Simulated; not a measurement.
Values are calculated unless marked as measured or tabulated.
Polarisability of the lead ion Pb+, [Hg] 6p1, at imaginary frequency. Level of theory: scalar-relativistic Kohn-Sham, LB94 model potential, spin-polarised, spherical densities, finite nucleus; open shells are filled with parallel spins first (spin-orbit coupling, left out, can overturn this in heavy ions); Fermi nuclear charge, rms radius 5.5012 fm (a radial shooting solver on a logarithmic mesh with Libxc functionals). Response by self-consistent Sternheimer equations with the Hartree and adiabatic LDA kernel, the relativistic mass of each level held fixed and spin-orbit coupling left out.

w (hartree),alpha1(iw) (bohr^3)
0.00266,22.56
0.0143,22.52
0.0360,22.35
0.0697,21.82
0.118,20.60
0.186,18.46
0.280,15.44
0.413,12.01
0.605,8.757
0.892,6.056
1.35,3.955
2.12,2.344
3.59,1.164
6.94,0.4342
17.5,0.1038

Static values: alpha1 = 22.56 bohr^3 (3.343 angstrom^3; uncoupled 37.47). C6 = 186.0, triple-dipole C9 = 2828 atomic units. One-pole (London) frequency 4 C6 / (3 alpha1^2) = 0.487 hartree, against 0.548 for minus the highest occupied eigenvalue.

Time and hardware: the run behind this needed 3.8 s of wall time on one thread (processor not recorded).
